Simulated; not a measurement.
All-electron atom: Eu+ in [Kr] 4d10 4f7 5s1 5p6 6s1 5f1 (not the ground configuration). Method: scalar-relativistic Kohn-Sham, Wu-Cohen GGA, spin-polarised, spherical densities, finite nucleus; open shells are filled with parallel spins first (spin-orbit coupling, left out, can overturn this in heavy ions); Fermi nuclear charge, rms radius 5.1115 fm; computed with a radial shooting solver on a logarithmic mesh with Libxc functionals.

Normalised radial functions P(r) = r R(r), r in bohr:

r          4d down    5p up  4f down
0.0007957   0.0000   0.0006   0.0000
0.001105    0.0000   0.0011   0.0000
0.001533    0.0000   0.0019   0.0000
0.002129    0.0001   0.0034   0.0000
0.002955    0.0002   0.0059   0.0000
0.004102    0.0004   0.0104   0.0000
0.005694    0.0010   0.0180   0.0000
0.007905    0.0023   0.0307   0.0000
0.01097     0.0057   0.0512   0.0000
0.01523     0.0135   0.0823   0.0001
0.02115     0.0312   0.1255   0.0004
0.02936     0.0691   0.1760   0.0013
0.04075     0.1443   0.2163   0.0041
0.05657     0.2778   0.2107   0.0122
0.07853     0.4767   0.1144   0.0336
0.109       0.6931  -0.0818   0.0848
0.1513      0.7797  -0.2820   0.1916
0.2101      0.5202  -0.2827   0.3784
0.2916     -0.1684   0.0335   0.6370
0.4048     -0.9855   0.4210   0.8926
0.562      -1.3737   0.3903   1.0240
0.7801     -1.1113  -0.1725   0.9610
1.083      -0.5677  -0.7756   0.7571
1.503      -0.1786  -0.9124   0.5131
2.087      -0.0312  -0.6026   0.2949
2.897      -0.0025  -0.2354   0.1363
4.022      -0.0001  -0.0505   0.0475
5.583      0.0000  -0.0049   0.0102
7.75       0.0000  -0.0002   0.0009
10.76      0.0000  0.0000   0.0000
14.94      0.0000  0.0000   0.0000
20.73       0.0000  0.0000   0.0000

4d down: eigenvalue -146.46 eV, 1 radial node at r = 0.273 bohr, <r> = 0.655 bohr, 90 % of the charge inside 0.985 bohr. 5p up: eigenvalue -39.492 eV, 3 radial nodes at r = 0.0965, 0.284, 0.718 bohr, <r> = 1.57 bohr, 90 % of the charge inside 2.28 bohr. 4f down (empty): eigenvalue -14.528 eV, 0 radial nodes, <r> = 0.954 bohr, 90 % of the charge inside 1.68 bohr.

The calculation behind this took 0.3 s of wall time on one thread (processor not recorded).
